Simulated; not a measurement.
Reactions of CH6O2SSi, SMILES `O[SiH2]OCS`.

Computed with an electronic-structure code on PBE0-D4/def2-TZVP structures; ΔE is electronic, products minus reactants. CCSD(T)/CBS is the MP2 limit (def2-TZVPP, def2-QZVPP) plus CCSD(T) − MP2 in def2-TZVPP, frozen cores. This one scheme is used for every species, atoms too. No spin–orbit coupling; open shells (•) take unrestricted orbitals. Spin–orbit coupling would lower the free atoms: a little for C, O, S, Si. Elements past krypton have def2 core potentials. For Ga, Te outer-core shells are correlated without core-valence functions, so the limit isn't a true one: a few kJ/mol of doubt a bond, and 10 to 20 or more in all where bonds break to atoms. Scalar relativity is left out up to krypton. Each species was taken in one conformer, which may not be the lowest.

(1) Order these by ΔE at CCSD(T)/CBS, lowest first. (An estimate is asked.)
A. `O[SiH2]OCS` + H–F → `O[SiH2]F` + `OCS`
B. `O[SiH2]OCS` → `OCS` + `O[SiH]`
C. `O[SiH2]OCS` + H₂S → `SCO[SiH2]S` + H₂O
D. `O[SiH2]OCS` + H₂Te → `SC[TeH]` + `O[SiH2]O`
E. `O[SiH2]OCS` → C• + 6 H• + 2 O• + S• + Si•
F. `O[SiH2]OCS` + `BN` → `BN[SiH2]O` + `OCS`
G. `O[SiH2]OCS` + H₂O → `OCO[SiH2]O` + H₂S
H. `O[SiH2]OCS` + `[SiH3][GaH2]` → `O[SiH2][GaH][SiH3]` + `OCS`

Largest T1 diagnostic: 0.016, for `O[SiH]`.

Answers

(1) D (-45.0 kJ/mol), A (-28.2 kJ/mol), G (+12.9 kJ/mol), C (+44.4 kJ/mol), F (+65.4 kJ/mol), H (+114.7 kJ/mol), B (+309.1 kJ/mol), E (+3983.1 kJ/mol).

Wall-clock times of runs on species here (2 to 11 atoms): PBE0-D4/def2-TZVPP single point (16 runs), 0.15 to 7 s each; PBE0-D4/def2-TZVP relaxation (16 runs), 0.6 s to 3.7 min each; CCSD(T)/def2-TZVPP single point (16 runs), 0.25 s to 5.4 min each; PBE0-D4/def2-TZVP vibrational analysis (12 runs), 0.8 s to 1.7 min each. They ran on 2 to 4 threads of various Arm Neoverse and Intel Xeon processors (where recorded). Some hosts were shared, and the program was a development build.
